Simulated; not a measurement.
A set of 12 reactions (ligand exchange), with CCSD(T)/CBS values in kJ/mol:

```csv
reaction,ΔE
`BN[SiH2]C=C` + `CC[SeH]` → `B[Se]CC` + `C=C[SiH2]N`,40.2
`CBCC#CC` + `[NH2][AlH2]` → `CB[NH][AlH2]` + `CC#CC`,-113.2
`C[B](Cl)[InH2]` + HBr → `CB(Cl)Br` + `[InH3]`,-87.5
`[BH2][GaH][SiH2]C` + `CNC` → `C[SiH2]N(C)C` + `[BH2][GaH2]`,-29.1
`[Cl][GeH]([Cl])[GeH3]` + CH₃NH₂ → `C[NH][GeH]([Cl])[Cl]` + GeH₄,9.8
`[NH2][Al]([F])[SH]` + H–F → `[NH2][Al]([F])[F]` + H₂S,-69.6
`C[N]([GeH3])[SiH2]O` + H–F → `[F][GeH3]` + `CN[SiH2]O`,-37.3
`CS[SiH](C)S` + H–F → `C[SiH](F)S` + CH₃SH,-72.4
`CC([SiH3])BCl` + `CC(=O)O` → `CC(=O)OBCl` + `CC[SiH3]`,-81.6
`O[SiH](S)[GeH3]` + `[NH2][GeH3]` → `[GeH3][NH][GeH3]` + `O[SiH2]S`,-1.0
`C[O][Hf]([NH2])([OH])[O][SiH3]` + `CCN` → `CCN[SiH3]` + `C[O][Hf]([NH2])([OH])[OH]`,73.4
`[F][Sn]([F])([F])[GeH3]` + `N=C=O` → `O=C=[N][Sn]([F])([F])[F]` + GeH₄,42.2
```

Calculated with an electronic-structure code (gas phase, PBE0-D4/def2-TZVP geometries, no zero-point term in ΔE). CBS: MP2 limit from def2 TZ/QZ plus the TZ coupled-cluster correction, frozen cores. This one scheme is used for every species. DFT in def2-TZVPP. B3LYP here is the variant with VWN-RPA as its local correlation; programs differ in this. Elements past krypton have def2 core potentials. For Br, Ga, Ge, Hf, In, Se, Sn outer-core shells are correlated without core-valence functions, which leaves a few kJ/mol of doubt a bond. Scalar relativity is left out up to krypton. One conformer a species, not always the lowest. Close contacts that the SMILES don't draw, and that count in the energies: H···Al 1.95 Å in `CB[NH][AlH2]`.

(1) Give the mean, mean absolute and largest difference (level minus CCSD(T)/CBS, kJ/mol) for: r2SCAN-D4, B3LYP-D4, ωB97X-V, B2PLYP, PBE, r2SCAN, PBE0, B3LYP, MP2/def2-TZVPP, SCS-MP2/def2-TZVPP, CCSD(T)/def2-TZVPP, MP2/def2-QZVPP, MP2/CBS(def2), CCSD/CBS(def2). (Best estimate.)

The largest T1 diagnostic in the set is 0.018, for `N=C=O` (customary mark 0.02).

CCSD(T)/CBS is a level of theory with its own doubt, and the functionals carry their triple-zeta basis error, so these figures describe this set and don't rank the functionals.

Answers

(1) Computed: 
```csv
level,mean,mean absolute,largest
r2SCAN-D4,-0.8,4.7,-15.9
B3LYP-D4,-0.4,5.4,-14.4
ωB97X-V,-3.2,4.1,-16.3
B2PLYP,-3.7,5.8,-18.7
PBE,4.2,9.2,21.9
r2SCAN,-1.3,5.5,-18.5
PBE0,2.2,7.2,-16.3
B3LYP,-3.0,9.8,-29.7
MP2/def2-TZVPP,-1.9,4.3,-8.8
SCS-MP2/def2-TZVPP,-4.9,6.8,-13.3
CCSD(T)/def2-TZVPP,-2.1,3.1,-8.2
MP2/def2-QZVPP,-1.0,3.6,-8.4
MP2/CBS(def2),0.2,4.1,8.3
CCSD/CBS(def2),-1.2,2.0,-6.1
```

Wall times of runs on species here (2 to 16 atoms): PBE0-D4/def2-TZVPP single point (45 runs), 0.15 to 10 s each on 2 to 4 threads, plus one NVIDIA H100 GPU for 4 of the runs; wB97X-V/def2-TZVPP single point (45 runs), 0.4 to 18 s each on 2 to 4 threads, plus one NVIDIA H100 GPU for 4 of the runs; CCSD(T)/def2-QZVPP single point (10 runs), 0.75 to 77 s each on 2 to 4 threads, plus one NVIDIA H100 GPU for 2 of the runs; PBE0-D4/def2-TZVP vibrational analysis (40 runs), 1.2 s to 6 min each on 2 to 4 threads, plus one NVIDIA H100 GPU for 4 of the runs. They ran on various AMD EPYC, Arm Neoverse and Intel Xeon processors (where recorded). Some hosts and some GPUs were shared with other jobs. The program was a development build.
